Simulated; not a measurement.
Reactions of C₂H₆BClS (`CB(S)CCl`).

Program: an electronic-structure code. Geometries: PBE0-D4/def2-TZVP. ΔE: electronic, gas phase. CBS: MP2 limit from def2 TZ/QZ plus the TZ coupled-cluster correction, frozen cores. This one scheme is used for every species, atoms too. Open shells (•) are unrestricted, without spin–orbit coupling. Spin–orbit coupling would lower the free atoms: a little for Cl. For Br outer-core shells are correlated without core-valence functions, so the limit isn't a true one: a few kJ/mol of doubt a bond, and 10 to 20 or more in all where bonds break to atoms. Scalar relativity is left out up to krypton. One conformer a species, not always the lowest.

**Question.** Order these by ΔE at CCSD(T)/CBS, lowest first. (An estimate is asked.)
A. `CB(S)CCl` + H–F → `CB(F)CCl` + H₂S
B. `CB(S)CCl` → `[CH2]B(C)S`• + Cl•
C. `CB(S)CCl` + NH₃ → `CB(N)S` + `CCl`
D. `CB(S)CCl` + `C#[C][Al]([OH])[OH]` → `C#CB(C)CCl` + `[OH][Al]([OH])[SH]`
E. `CB(S)CCl` + `C#C` → `C#CB(C)CCl` + H₂S
F. `CB(S)CCl` + `O[SiH2][SiH3]` → `CB(O)S` + `[SiH3][SiH2]CCl`
G. `CB(S)CCl` + HBr → `CB(S)Br` + `CCl`
H. `CB(S)CCl` + `O[SiH3]` → `CB(S)O[SiH3]` + `CCl`

**Answer.** H (-1.15 eV), C (-0.99 eV), G (-0.74 eV), A (-0.48 eV), F (-0.24 eV), D (-0.03 eV), E (+0.44 eV), B (+3.52 eV).

Largest T1 diagnostic: 0.015, for `[CH2]B(C)S`•.

Wall times of runs on species here: PBE0-D4/def2-TZVP vibrational analysis (14 runs), 1.2 s to 3.1 min each. They ran on 2 to 4 threads of various AMD EPYC, Arm Neoverse and Intel Xeon processors (where recorded), plus one NVIDIA H100 GPU for one of the runs. Some shared hosts and GPUs; development build.
